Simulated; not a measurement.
Reaction (redistribution): `[SiH3]OB(Cl)Cl` + `C=C[SiH2]N` → `[SiH3]OBCl` + `C=C[SiH](N)Cl`

Isolated molecules relaxed with PBE0-D4/def2-TZVP; ΔE leaves out vibrations. CCSD(T)/CBS is the MP2 limit (def2-TZVPP, def2-QZVPP) plus CCSD(T) − MP2 in def2-TZVPP, frozen cores. This one scheme is used for every species. DFT in def2-TZVPP. One conformer a species, not always the lowest.

`[SiH3]OB(Cl)Cl`:

Cartesian coordinates in Å:
```
Si 0.999 -0.652 0.428
O 0.195 0.688 -0.156
B -1.069 0.904 -0.518
Cl -2.277 -0.379 -0.425
Cl -1.557 2.481 -1.098
H 0.388 -1.073 1.710
H 2.399 -0.223 0.630
H 0.923 -1.745 -0.570
```

`C=C[SiH2]N`:

Cartesian coordinates in Å:
```
C -0.311 -0.044 1.751
C 0.317 -0.809 0.862
Si 0.415 -0.390 -0.952
N -0.366 1.069 -1.399
H -0.363 -0.296 2.806
H -0.804 0.877 1.452
H 0.794 -1.723 1.217
H -0.209 -1.499 -1.725
H 1.850 -0.278 -1.331
H 0.044 1.966 -1.202
H -1.367 1.126 -1.477
```

`[SiH3]OBCl`:

Cartesian coordinates in Å:
```
Si 0.361 1.044 -0.493
O -0.187 0.103 0.771
B -0.495 -1.193 0.867
Cl -0.346 -2.263 -0.536
H -0.633 1.034 -1.592
H 0.509 2.408 0.059
H 1.668 0.532 -0.968
H -0.876 -1.665 1.892
```

`C=C[SiH](N)Cl`:

Z-matrix (Å, degrees):
```
Si
C 1 1.850
Cl 1 2.077 2 107.5
N 1 1.703 2 108.9 3 -124.7
H 1 1.480 2 113.8 3 116.1
C 2 1.329 1 125.0 3 -1.3
H 2 1.090 1 116.5 3 178.8
H 4 1.008 1 120.1 2 48.9
H 4 1.007 1 120.2 2 -166.0
H 6 1.086 2 121.5 1 -0.0
H 6 1.086 2 121.9 1 -179.9
```

| species | revPBE energy (Eh) |
| --- | --- |
| `[SiH3]OB(Cl)Cl` | -1311.75134 |
| `C=C[SiH2]N` | -424.63056 |
| `[SiH3]OBCl` | -852.17114 |
| `C=C[SiH](N)Cl` | -884.22495 |

(1) Work out ΔE.

Largest T1 diagnostic among the species: 0.012.

## Answers

(1) ΔE = (-852.17114) + (-884.22495) − (-1311.75134) − (-424.63056) = -0.01419 Eh = -8.9 kcal/mol. CCSD(T)/CBS gives -10.8 kcal/mol.

From BLYP to BHLYP (50 % exact exchange), in def2-TZVPP and without D4, ΔE moves by −1.1 kcal/mol. Leaving LDA and LC-ωPBE aside and taking each functional with its dispersion term where it has one, the values, not all of them listed here, spread over 1.8 kcal/mol, from BHLYP-D4 to revPBE-D4.

Wall times of runs on species here (8 to 11 atoms): revPBE-D4/def2-TZVPP single point (4 runs), 1.9 to 4.7 s each on 2 to 4 threads; PBE0-D4/def2-TZVPP single point (4 runs), 2.9 to 6.5 s each on 2 to 4 threads; BHLYP-D4/def2-TZVPP single point (4 runs), 2.5 to 7 s each on 2 to 4 threads; CCSD(T)/def2-QZVPP single point, 11 s on one NVIDIA H100 GPU, with 2 threads; PBE0-D4/def2-TZVP relaxation (4 runs), 34 to 78 s each on 2 to 4 threads; PBE0-D4/def2-TZVP vibrational analysis (4 runs), 1.7 to 5.3 min each on 2 to 4 threads. The processor was Arm Neoverse V2 (where recorded). Some hosts and some GPUs were shared, and the program was a development build.
